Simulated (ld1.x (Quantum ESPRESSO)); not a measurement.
## Au (Z = 79): TM semilocal pseudisation with PBE, scalar-relativistic reference atom.

Input for ld1.x (Quantum ESPRESSO) 7.5:

```
&input
   title='Au', zed=79., rel=1, dft='PBE', iswitch=3,
   config='[Xe] 4f14 5d10 6s1 6p0',
   nld=3, rlderiv=2.65, eminld=-10.0, emaxld=5.0, deld=0.04
 /
 &inputp
   pseudotype=1, tm=.true., lloc=1,
   nlcc=.true., new_core_ps=.true., rcore=0.80,
   file_pseudopw='Au.pp', file_wfcaegen='ae.wfc', file_wfcncgen='nc.wfc'
 /
3
5S  1  0   2.00   0.00  1.50  1.50  0.0
5D  3  2  10.00   0.00  2.45  2.45  0.0
5P  2  1   6.00   0.00  1.25  1.25  0.0
 &test
   configts(1)='5s2 5p6 5d10 6s1 6p0'
 /
```

Command:

```bash
ld1.x < Au.in > Au.out
```

Resulting log (shortened: banner, matrices, multipoles, cross overlaps and the repeated all-electron block are left out):

```
Program LD1 v.7.5
     --------------------------- All-electron run ----------------------------

     Au
     scalar relativistic calculation

     atomic number is 79.00
     dft =PBE   lsd =0 sic =0 latt =0  beta=0.20 tr2=1.0E-14
     Exchange-correlation= PBE
                           (   1   4   3   4   0   0   0)
     mesh =1279 r(mesh) = 100.03820 a.u. xmin = -7.00 dx = 0.01250
     1 Ry =  13.60569312 eV, c = 137.03599908

     n l     nl                  e(Ry)          e(Ha)          e(eV)
     1 0     1S 1( 2.00)     -5937.8510     -2968.9255    -80788.5789
     2 0     2S 1( 2.00)     -1047.6448      -523.8224    -14253.9334
     2 1     2P 1( 6.00)      -905.5357      -452.7678    -12320.4405
     3 0     3S 1( 2.00)      -247.2699      -123.6349     -3364.2783
     3 1     3P 1( 6.00)      -206.0597      -103.0298     -2803.5848
     4 0     4S 1( 2.00)       -53.6700       -26.8350      -730.2170
     4 1     4P 1( 6.00)       -40.1602       -20.0801      -546.4072
     3 2     3D 1(10.00)      -162.0868       -81.0434     -2205.3027
     5 0     5S 1( 2.00)        -7.9649        -3.9825      -108.3683
     5 1     5P 1( 6.00)        -4.3939        -2.1969       -59.7817
     4 2     4D 1(10.00)       -23.9531       -11.9765      -325.8979
     4 3     4F 1(14.00)        -5.9624        -2.9812       -81.1221
     5 2     5D 1(10.00)        -0.5054        -0.2527        -6.8769
     6 0     6S 1( 1.00)        -0.4235        -0.2117        -5.7619
     6 1     6P 1( 0.00)        -0.0566        -0.0283        -0.7702

     final scf error:  3.7E-15 reached in  36 iterations

     Etot =  -38023.750736 Ry,  -19011.875368 Ha, -517339.483893 eV

     Ekin =   42555.914499 Ry,   21277.957249 Ha,  579002.713236 eV
     Encl =  -94627.523971 Ry,  -47313.761986 Ha,-1287473.052139 eV
     Eh   =   14772.435361 Ry,    7386.217681 Ha,  200989.222207 eV
     Exc  =    -724.576625 Ry,    -362.288312 Ha,   -9858.367198 eV

     normalization and overlap integrals

     s(1S/1S) =  1.000000  <r> =   0.0169  <r2> =    0.0004  r(max) =   0.0104
     s(2S/2S) =  1.000000  <r> =   0.0711  <r2> =    0.0060  r(max) =   0.0604
     s(2P/2P) =  1.000000  <r> =   0.0642  <r2> =    0.0050  r(max) =   0.0501
     s(3S/3S) =  1.000000  <r> =   0.1838  <r2> =    0.0386  r(max) =   0.1704
     s(3P/3P) =  1.000000  <r> =   0.1851  <r2> =    0.0397  r(max) =   0.1683
     s(4S/4S) =  1.000000  <r> =   0.4070  <r2> =    0.1869  r(max) =   0.3841
     s(4P/4P) =  1.000000  <r> =   0.4335  <r2> =    0.2136  r(max) =   0.4038
     s(3D/3D) =  1.000000  <r> =   0.1677  <r2> =    0.0329  r(max) =   0.1378
     s(5S/5S) =  1.000000  <r> =   0.9270  <r2> =    0.9644  r(max) =   0.8441
     s(5P/5P) =  1.000000  <r> =   1.0731  <r2> =    1.3040  r(max) =   0.9565
     s(4D/4D) =  1.000000  <r> =   0.4584  <r2> =    0.2428  r(max) =   0.4088
     s(4F/4F) =  1.000000  <r> =   0.4987  <r2> =    0.3015  r(max) =   0.3746
     s(5D/5D) =  1.000000  <r> =   1.6193  <r2> =    3.1846  r(max) =   1.2129
     s(6S/6S) =  1.000000  <r> =   2.8675  <r2> =    9.5123  r(max) =   2.3234
     s(6P/6P) =  1.000000  <r> =   5.0740  <r2> =   31.4105  r(max) =   3.6439

     ------------------------ End of All-electron run ------------------------

     --------------------- Generating NC pseudopotential ---------------------

      Generating local pot.: lloc=1, matching radius rcloc =   1.2500

      Computing core charge for nlcc:

       r > 0.80 : true rho core
      Core charge pseudized with two Bessel functions
      Integrated core pseudo-charge :  26.71

      Wfc   5S  rcut= 1.500  Using Troullier-Martins method

      Wfc   5D  rcut= 2.473  Using Troullier-Martins method

     ------------------- End of pseudopotential generation -------------------

     Computing logarithmic derivative in   2.64937

       Warning: n=2, l=0 expected 1 nodes, found 2
       Setting wfc to zero for this iteration
       (This warning will only be printed once per wavefunction)

     Computing logarithmic derivative in   2.64937
     Computing the partial wave expansion
     R is outside the sphere for l=    0 j= 0.00
       no projector for channel:   1
     R is outside the sphere for l=    2 j= 0.00

     ---------------------- Testing the pseudopotential ----------------------

     Au
     scalar relativistic calculation

     atomic number is 79.00   valence charge is 19.00
     dft =PBE   lsd =0 sic =0 latt =0  beta=0.20 tr2=1.0E-14
     mesh =1279 r(mesh) = 100.03820 xmin = -7.00 dx = 0.01250

     n l     nl             e AE (Ry)        e PS (Ry)    De AE-PS (Ry)
     1 0     5S   1( 2.00)       -7.96492       -7.98318        0.01826  !
     2 1     5P   1( 6.00)       -4.39388       -4.40959        0.01571  !
     3 2     5D   1(10.00)       -0.50544       -0.51687        0.01143  !
     2 0     6S   1( 1.00)       -0.42349       -0.64452        0.22102  !
     3 1     6P   1( 0.00)       -0.05661       -0.06018        0.00357

     eps = 8.0E-15  iter = 20

     Etot =  -38023.750736 Ry,  -19011.875368 Ha, -517339.483893 eV
     Etotps =  -381.158916 Ry,    -190.579458 Ha,   -5185.931241 eV

     Ekin =      85.372818 Ry,      42.686409 Ha,    1161.556359 eV
     Encl =    -562.539679 Ry,    -281.269840 Ha,   -7653.742246 eV
     Ehrt =     234.502230 Ry,     117.251115 Ha,    3190.565375 eV
     Ecxc =    -137.330627 Ry,     -68.665314 Ha,   -1868.478370 eV
     (Ecc =    -104.325498 Ry,     -52.162749 Ha,   -1419.420706 eV)
     Epseu=      -1.163657 Ry,      -0.581828 Ha,     -15.832359 eV

     ---------------------- End of pseudopotential test ----------------------
```

The potential misses its own reference levels by up to 3.0 eV, so it is not fit for use. ld1.x takes every shell without a wave as core, so the model core holds the 6s electrons as well and exchange and correlation see them twice. This cancels in the reference configuration, but the file is broken for other ones, and its errors say nothing about a proper core correction.

Generation and configuration tests took about 2.5 s on one core of a shared server CPU.

Transferability test of the new file with ld1.x, input:

```
&input
   title='Au', zed=79., rel=1, dft='PBE', iswitch=2,
   config='[Xe] 4f14 5d10 6s1 6p0'
 /
 &test
   file_pseudo='Au.pp', nconf=8,
   configts(1)='5s2 5p6 5d10 6s1 6p0',
   configts(2)='5s2 5p6 5d10 6s0 6p0',
   configts(3)='5s2 5p6 5d9 6s0 6p0',
   configts(4)='5s2 5p6 5d8 6s0 6p0',
   configts(5)='5s2 5p6 5d9 6s1 6p1',
   configts(6)='5s2 5p6 5d9 6s2 6p0',
   configts(7)='5s1 5p6 5d10 6s1 6p0',
   configts(8)='5s2 5p5 5d10 6s1 6p0'
 /
```

```bash
ld1.x < Au.test.in > Au.test.out
```

Pseudopotential blocks of its output, shortened (energy terms left out; the distinct warnings before each block abridged to one line each):

```
     Warning: n=2, l=0 expected 1 nodes, found 2
     ---------------------- Testing the pseudopotential ----------------------

     n l     nl             e AE (Ry)        e PS (Ry)    De AE-PS (Ry)
     1 0     5S   1( 2.00)       -7.96492       -7.98318        0.01826  !
     2 1     5P   1( 6.00)       -4.39388       -4.40959        0.01571  !
     3 2     5D   1(10.00)       -0.50544       -0.51687        0.01143  !
     2 0     6S   1( 1.00)       -0.42349       -0.64452        0.22102  !
     3 1     6P   1( 0.00)       -0.05661       -0.06018        0.00357

     eps = 2.1E-15  iter = 20

     Etot =  -38023.750736 Ry,  -19011.875368 Ha, -517339.483893 eV
     Etotps =  -381.158917 Ry,    -190.579459 Ha,   -5185.931259 eV

     ---------------------- End of pseudopotential test ----------------------

          ---------------------- Testing the pseudopotential ----------------------

     n l     nl             e AE (Ry)        e PS (Ry)    De AE-PS (Ry)
     1 0     5S   1( 2.00)       -8.59035       -8.73923        0.14889  !
     2 1     5P   1( 6.00)       -5.02315       -5.14922        0.12607  !
     3 2     5D   1(10.00)       -1.12658       -1.22404        0.09746  !
     2 0     6S   1( 0.00)       -0.97100       -1.26230        0.29130  !
     3 1     6P   1( 0.00)       -0.49333       -0.54292        0.04959  !

     eps = 6.1E-15  iter = 23

     Etot =  -38023.059216 Ry,  -19011.529608 Ha, -517330.075284 eV
     Etotps =  -380.192582 Ry,    -190.096291 Ha,   -5172.783600 eV
     dEtot_ae =       0.691520 Ry
     dEtot_ps =       0.966335 Ry,   Delta E=      -0.274815 Ry

     ---------------------- End of pseudopotential test ----------------------

          ---------------------- Testing the pseudopotential ----------------------

     n l     nl             e AE (Ry)        e PS (Ry)    De AE-PS (Ry)
     1 0     5S   1( 2.00)       -9.55530       -9.73069        0.17540  !
     2 1     5P   1( 6.00)       -5.97514       -6.12748        0.15234  !
     3 2     5D   1( 9.00)       -2.00902       -2.12978        0.12076  !
     2 0     6S   1( 0.00)       -1.67262       -2.09802        0.42540  !
     3 1     6P   1( 0.00)       -1.07406       -1.14846        0.07440  !

     eps = 9.2E-15  iter = 20

     Etot =  -38021.500442 Ry,  -19010.750221 Ha, -517308.867095 eV
     Etotps =  -378.523873 Ry,    -189.261936 Ha,   -5150.079654 eV
     dEtot_ae =       2.250293 Ry
     dEtot_ps =       2.635044 Ry,   Delta E=      -0.384751 Ry

     ---------------------- End of pseudopotential test ----------------------

          ---------------------- Testing the pseudopotential ----------------------

     n l     nl             e AE (Ry)        e PS (Ry)    De AE-PS (Ry)
     1 0     5S   1( 2.00)      -10.63193      -10.82617        0.19424  !
     2 1     5P   1( 6.00)       -7.03233       -7.20379        0.17146  !
     3 2     5D   1( 8.00)       -2.98610       -3.12315        0.13705  !
     2 0     6S   1( 0.00)       -2.44533       -2.97308        0.52775  !
     3 1     6P   1( 0.00)       -1.73688       -1.83428        0.09740  !

     eps = 6.0E-15  iter = 21

     Etot =  -38019.010518 Ry,  -19009.505259 Ha, -517274.989952 eV
     Etotps =  -375.903899 Ry,    -187.951949 Ha,   -5114.433091 eV
     dEtot_ae =       4.740217 Ry
     dEtot_ps =       5.255018 Ry,   Delta E=      -0.514801 Ry

     ---------------------- End of pseudopotential test ----------------------

          ---------------------- Testing the pseudopotential ----------------------

     n l     nl             e AE (Ry)        e PS (Ry)    De AE-PS (Ry)
     1 0     5S   1( 2.00)       -8.33706       -8.34843        0.01136  !
     2 1     5P   1( 6.00)       -4.75440       -4.76800        0.01361  !
     3 2     5D   1( 9.00)       -0.80785       -0.81938        0.01153  !
     2 0     6S   1( 1.00)       -0.59863       -0.86588        0.26725  !
     3 1     6P   1( 1.00)       -0.15364       -0.15888        0.00524  !

     eps = 1.1E-16  iter = 24

     Etot =  -38023.199732 Ry,  -19011.599866 Ha, -517331.987110 eV
     Etotps =  -380.600373 Ry,    -190.300186 Ha,   -5178.331873 eV
     dEtot_ae =       0.551003 Ry
     dEtot_ps =       0.558545 Ry,   Delta E=      -0.007541 Ry

     ---------------------- End of pseudopotential test ----------------------

          ---------------------- Testing the pseudopotential ----------------------

     n l     nl             e AE (Ry)        e PS (Ry)    De AE-PS (Ry)
     1 0     5S   1( 2.00)       -8.17975       -8.09085       -0.08890  !
     2 1     5P   1( 6.00)       -4.59597       -4.52684       -0.06913  !
     3 2     5D   1( 9.00)       -0.65775       -0.60827       -0.04948  !
     2 0     6S   1( 2.00)       -0.48970       -0.69019        0.20049  !
     3 1     6P   1( 0.00)       -0.08110       -0.07055       -0.01056  !

     eps = 8.8E-15  iter = 21

     Etot =  -38023.626287 Ry,  -19011.813143 Ha, -517337.790678 eV
     Etotps =  -381.264034 Ry,    -190.632017 Ha,   -5187.361441 eV
     dEtot_ae =       0.124449 Ry
     dEtot_ps =      -0.105116 Ry,   Delta E=       0.229565 Ry

     ---------------------- End of pseudopotential test ----------------------

          ---------------------- Testing the pseudopotential ----------------------

     n l     nl             e AE (Ry)        e PS (Ry)    De AE-PS (Ry)
     1 0     5S   1( 1.00)       -9.01718       -9.11099        0.09382  !
     2 1     5P   1( 6.00)       -5.39879       -5.45029        0.05150  !
     3 2     5D   1(10.00)       -1.37840       -1.40165        0.02324  !
     2 0     6S   1( 1.00)       -1.06590       -1.41942        0.35352  !
     3 1     6P   1( 0.00)       -0.54479       -0.57007        0.02528  !

     eps = 6.5E-15  iter = 25

     Etot =  -38015.281439 Ry,  -19007.640719 Ha, -517224.253242 eV
     Etotps =  -372.626813 Ry,    -186.313407 Ha,   -5069.846067 eV
     dEtot_ae =       8.469297 Ry
     dEtot_ps =       8.532104 Ry,   Delta E=      -0.062808 Ry

     ---------------------- End of pseudopotential test ----------------------

          ---------------------- Testing the pseudopotential ----------------------

     n l     nl             e AE (Ry)        e PS (Ry)    De AE-PS (Ry)
     1 0     5S   1( 2.00)       -8.96728       -9.02070        0.05342  !
     2 1     5P   1( 5.00)       -5.36251       -5.40490        0.04239  !
     3 2     5D   1(10.00)       -1.36496       -1.39336        0.02839  !
     2 0     6S   1( 1.00)       -1.06786       -1.39767        0.32981  !
     3 1     6P   1( 0.00)       -0.54629       -0.57118        0.02489  !

     eps = 1.8E-15  iter = 22

     Etot =  -38018.892074 Ry,  -19009.446037 Ha, -517273.378441 eV
     Etotps =  -376.264829 Ry,    -188.132414 Ha,   -5119.343794 eV
     dEtot_ae =       4.858661 Ry
     dEtot_ps =       4.894088 Ry,   Delta E=      -0.035427 Ry

     ---------------------- End of pseudopotential test ----------------------
```
